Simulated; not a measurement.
Exchange energies: the exact (Fock) value of the Kohn-Sham orbitals and density-functional approximations, as 100 (|E| - |E exact|)/|E exact|, negative where the magnitude is too small. Species: He+ 1s1; P4+ [Ne] 3s1; Yb [Xe] 4f14 6s2; Ba2+ [Xe]. Calculated with a radial shooting solver on a logarithmic mesh with Libxc functionals: non-relativistic Kohn-Sham, PBE, spin-polarised, spherical densities, point nucleus. Every spin shell is full or empty, so the densities are truly spherical. Functionals are evaluated on that one density, not self-consistently.

| functional | He+ | P4+ | Yb | Ba2+ |
|---|---|---|---|---|
| exact (hartree) | -0.618988 | -21.2992 | -275.800 | -188.849 |
| LDA | -14.13 | -8.38 | -3.79 | -4.66 |
| B88 | -0.68 | -0.03 | +0.35 | +0.01 |
| PBEsol | -6.17 | -3.66 | -1.63 | -2.20 |
| revPBE | -0.41 | -0.12 | +0.02 | -0.31 |
| WC | -3.86 | -1.72 | -0.39 | -0.83 |
| AM05 | -10.91 | -7.23 | -3.57 | -4.36 |
| SOGGA | -6.39 | -3.72 | -1.64 | -2.21 |
| B86b | -0.92 | +0.04 | +0.29 | -0.03 |
| EV93 | +3.99 | +1.43 | -0.19 | -0.39 |
| revTPSS | +0.09 | -0.41 | -0.65 | -0.94 |
| SCAN | +0.11 | +0.28 | +0.29 | +0.13 |
| r2SCAN | +0.11 | +0.04 | +0.05 | -0.14 |
| TASK | +0.11 | -2.77 | -1.79 | -2.19 |
| MVS | +0.12 | -0.23 | +0.25 | +0.05 |

Cost: 4 timed runs behind this took 0.11 to 0.46 s of wall time each, on one thread of Arm Neoverse N1. The hosts were shared with other jobs.
